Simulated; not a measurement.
Born–Oppenheimer molecular dynamics of FGeH$_{3}$ (5 atoms, charge 0, multiplicity 1). It starts from a rough guess of a transition structure, not a stationary point.

Method: UKS PBE0/def2-SVP.

* ensemble: NVE (velocity Verlet)
* time step: 0.5 fs
* steps asked: 150
* starting velocities drawn for: 100 K
* seed: 556293

Frames 0.5 fs apart, positions in Å.

Velocities at 35 fs (Å/ps):

```
Ge -1.70 -0.35 0.42
H -39.56 -15.17 -43.81
F 10.59 2.51 0.37
H 7.04 -3.34 0.08
H -44.76 -3.31 6.15
```

```xyz
5
Properties=species:S:1:pos:R:3 time_fs=35 energy_less_start_eV=-0.394 T=1117
Ge -0.889 -0.592 -0.279
H 2.059 -0.254 -1.136
F 1.325 -0.195 -0.669
H -1.078 1.016 -0.533
H -1.335 -0.260 1.297
5
Properties=species:S:1:pos:R:3 time_fs=35.5 energy_less_start_eV=-0.378 T=1079
Ge -0.890 -0.592 -0.278
H 2.043 -0.262 -1.161
F 1.331 -0.194 -0.669
H -1.074 1.014 -0.533
H -1.357 -0.261 1.300
5
Properties=species:S:1:pos:R:3 time_fs=36 energy_less_start_eV=-0.411 T=1158
Ge -0.891 -0.592 -0.278
H 2.035 -0.271 -1.191
F 1.335 -0.193 -0.668
H -1.070 1.010 -0.533
H -1.377 -0.264 1.301
5
Properties=species:S:1:pos:R:3 time_fs=36.5 energy_less_start_eV=-0.463 T=1285
Ge -0.892 -0.592 -0.278
H 2.034 -0.281 -1.226
F 1.340 -0.191 -0.667
H -1.066 1.006 -0.534
H -1.396 -0.267 1.300
5
Properties=species:S:1:pos:R:3 time_fs=37 energy_less_start_eV=-0.495 T=1365
Ge -0.893 -0.592 -0.278
H 2.036 -0.291 -1.265
F 1.344 -0.190 -0.666
H -1.061 1.000 -0.535
H -1.413 -0.271 1.298
5
Properties=species:S:1:pos:R:3 time_fs=37.5 energy_less_start_eV=-0.489 T=1350
Ge -0.894 -0.592 -0.277
H 2.038 -0.302 -1.305
F 1.349 -0.188 -0.665
H -1.057 0.994 -0.537
H -1.428 -0.275 1.295
5
Properties=species:S:1:pos:R:3 time_fs=38 energy_less_start_eV=-0.453 T=1260
Ge -0.895 -0.592 -0.277
H 2.038 -0.313 -1.343
F 1.353 -0.186 -0.663
H -1.052 0.987 -0.538
H -1.442 -0.280 1.290
5
Properties=species:S:1:pos:R:3 time_fs=38.5 energy_less_start_eV=-0.407 T=1145
Ge -0.896 -0.592 -0.277
H 2.034 -0.324 -1.377
F 1.358 -0.185 -0.662
H -1.047 0.980 -0.541
H -1.454 -0.286 1.283
5
Properties=species:S:1:pos:R:3 time_fs=39 energy_less_start_eV=-0.372 T=1058
Ge -0.897 -0.593 -0.276
H 2.025 -0.333 -1.406
F 1.364 -0.183 -0.661
H -1.042 0.972 -0.543
H -1.465 -0.292 1.275
5
Properties=species:S:1:pos:R:3 time_fs=39.5 energy_less_start_eV=-0.362 T=1034
Ge -0.898 -0.593 -0.276
H 2.009 -0.342 -1.429
F 1.369 -0.182 -0.661
H -1.037 0.965 -0.546
H -1.474 -0.298 1.266
5
Properties=species:S:1:pos:R:3 time_fs=40 energy_less_start_eV=-0.384 T=1089
Ge -0.900 -0.593 -0.276
H 1.988 -0.350 -1.446
F 1.375 -0.180 -0.661
H -1.031 0.957 -0.550
H -1.482 -0.305 1.255
5
Properties=species:S:1:pos:R:3 time_fs=40.5 energy_less_start_eV=-0.433 T=1213
Ge -0.901 -0.593 -0.275
H 1.960 -0.356 -1.456
F 1.382 -0.179 -0.661
H -1.026 0.950 -0.554
H -1.488 -0.312 1.244
```

Of the whole run (75 fs, mean temperature of the second half 1375 K): The conserved energy stayed within 0.97 meV per atom of its start (net change -0.092 meV per atom), so the integration is sound. The kinetic energy rose, since the run started high on the potential surface and went downhill. It ends in pieces (FH + GeH2), so much of that is their flight and rotation, not heat. A run of 0.075 ps of so small a system gives no equilibrium averages. The orbitals were unrestricted but ended closed-shell.

Run time: 6 min on 1 thread of Intel(R) Xeon(R) Platinum 8259CL CPU @ 2.50GHz (Skylake/Cascade Lake), with other jobs on the host, peak memory 0.16 GiB.
